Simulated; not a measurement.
Reaction: As2 (λ1-arsanylarsenic, SMILES [As]#[As]) → As2+ (parent SMILES [As]#[As], doublet) + e-
Each species at its own B3LYP-D3(BJ)/def2-TZVP minimum.

Property: adiabatic ionisation energy (electronic), in eV. Radicals and triplets start from unrestricted determinants; spin-orbit coupling is neglected. Cores are frozen in correlated methods (noble-gas shells, and filled d and f shells in the p block). No relativity. CBS(X,Y): correlation extrapolated as X^-3, Hartree-Fock from the larger set (Q,5: extrapolated as (X+1)exp(-9√X)). A bracket is a step between two methods taken in the basis named. Double hybrids freeze cores in their MP2 part. The restricted determinant of As2 ([As]#[As], singlet) is unstable towards broken spin symmetry in at least one set run. The UHF reference of As2+ (parent SMILES [As]#[As], doublet) is spin-contaminated (<S^2> up to 0.58 over the pure value in the sets run). The spin of As2+ (parent SMILES [As]#[As], doublet) was assumed, and the state is the lowest solution found for it.

CCSD(T)/CBS(cc-pVQZ,cc-pV5Z) + [CCSDT(Q) - CCSD(T)]/cc-pVQZ + [CCSDTQ - CCSDT(Q)]/cc-pVDZ gives 9.79 eV.

**Question.** How far off this value is PBE/def2-TZVPD, in which direction, and which of these levels come nearer: wB97M-V/def2-TZVPD, B2PLYP/def2-TZVPD, CCSD(T)/CBS(cc-pVQZ,cc-pV5Z)?

**Answer.** PBE gives 9.57 eV, 0.22 eV below it. Differences of the others: wB97M-V/def2-TZVPD -0.27; B2PLYP/def2-TZVPD -0.08; CCSD(T)/CBS(cc-pVQZ,cc-pV5Z) 0.04 eV. Nearer than PBE: B2PLYP/def2-TZVPD, CCSD(T)/CBS(cc-pVQZ,cc-pV5Z).
